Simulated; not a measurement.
Reaction (redistribution): `N[SiH2][CH2][GeH3]` + `COC#C[SiH3]` → `[SiH3]C#C[O][GeH3]` + `CC[SiH2]N`

Calculated with an electronic-structure code (gas phase, PBE0-D4/def2-TZVP geometries, no zero-point term in ΔE). CBS: MP2 limit from def2 TZ/QZ plus the TZ coupled-cluster correction, frozen cores. DFT in def2-TZVPP. For Ge outer-core shells are correlated without core-valence functions, which leaves a few kJ/mol of doubt a bond. Scalar relativity is left out up to krypton. One conformer a species, not always the lowest.

```tsv
level	ΔE (kcal/mol)
PBE0	-18.3
SCS-MP2/def2-QZVPP	-19.7
HF/CBS(def2)	-20.9
CCSD/CBS(def2)	-18.4
```

**Question.** What does CCSD(T)/CBS give? (Best estimate.)

**Answer.** Computed: -18.1 kcal/mol. The listed levels differ from it by -0.2, -1.6, -2.8, -0.3 kcal/mol.

Largest T1 diagnostic among the species: 0.013.

In def2-TZVPP, CCSD(T) changes the Hartree–Fock value by +2.1 kcal/mol (the triples alone add +0.3 kcal/mol) and MP2 changes it by +1.1 kcal/mol.

CCSD(T)/CBS has its own doubt, a few kJ/mol and more with outer-core shells, so smaller differences from it don't rank the levels.

Wall times of runs on species here (11 to 13 atoms): PBE0-D4/def2-TZVPP single point (4 runs), 2.5 to 4.1 s each; CCSD(T)/def2-TZVPP single point (4 runs), 2.1 to 4.9 min each. They ran on 4 threads of Arm Neoverse V1 or Arm Neoverse V2. The hosts were shared, and the program was a development build.
